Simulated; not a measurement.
Isoelectronic series with 48 electrons, each ion in its NIST ground configuration. Method: scalar-relativistic Kohn-Sham, PBEsol, spin-polarised, spherical densities, finite nucleus; open shells are filled with parallel spins first (spin-orbit coupling, left out, can overturn this in heavy ions); Fermi nuclear charge, rms radius of each element as measured or else 0.836 A^(1/3) + 0.57 fm; computed with a radial shooting solver on a logarithmic mesh with Libxc functionals. Total energies (hartree) and mean radii <r> (bohr) (* marks an orbital that is empty in some or all of the ions):

\begin{tabular}{lrrrrr}
ion & configuration & E (hartree) & 5s* & 4d & 4p \\ \hline
Cd & [Kr] 4d10 5s2 & -5591.92475 & 2.880 & 1.291 & 0.9602 \\
Ba8+ & [Kr] 4d10 5s2 & -8116.6945 & 1.463 & 0.7861 & 0.7113 \\
Gd16+ & [Kr] 4d10 4f2 & -11184.1228 & 1.068 & 0.5969 & 0.5667 \\
Hf24+ & [Kr] 4d10 4f2 & -14827.5242 & 0.8386 & 0.4793 & 0.4668 \\
Hg32+ & [Kr] 4d10 4f2 & -19084.5559 & 0.6895 & 0.4012 & 0.3960 \\
Ra40+ & [Kr] 4d10 4f2 & -24008.3604 & 0.5830 & 0.3451 & 0.3429 \\
Cm48+ & [Kr] 4d10 4f2 & -29672.0070 & 0.5020 & 0.3027 & 0.3016 \\
\end{tabular}

Timing: 7 timed runs behind this took 0.17 to 0.21 s of wall time each (median 0.2 s), on one thread (processor not recorded).
